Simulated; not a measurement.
Problem. The mean radii <r> (bohr) of the occupied orbitals of an atom or ion are listed with their occupations. All-electron calculation, scalar-relativistic Kohn-Sham, LDA (Slater exchange, Perdew-Wang correlation), spin-unpolarised, spherical densities, point nucleus. Program: a radial shooting solver on a logarithmic mesh with Libxc functionals.

orbital  occ.      <r>
1s          2  0.01432
2s          2  0.06019
2p          6  0.05564
3s          2   0.1553
3p          6   0.1588
3d         10   0.1443
4s          2   0.3378
4p          6   0.3628
4d         10   0.3775
4f         14   0.3788
5s          2   0.7135
5p          6   0.8045
5d         10   0.9610
6s          2    1.592
6p          6    1.956
7s          2    3.904

Name the element and its charge.

Solution. Z = 89, actinium, charge +1: Ac+ in [Rn] 7s2. The 1s radius gives Z: for a bare nucleus <r> = (2 gamma + 1)/(2Z) with gamma = sqrt(1 - (Z/c)^2), 0.01416 bohr for Z = 89, and screening makes it slightly larger (0.01432 here). The occupations add up to 88, and the charge is Z minus that.

Timing: the run behind this took 0.23 s on one thread (processor not recorded).
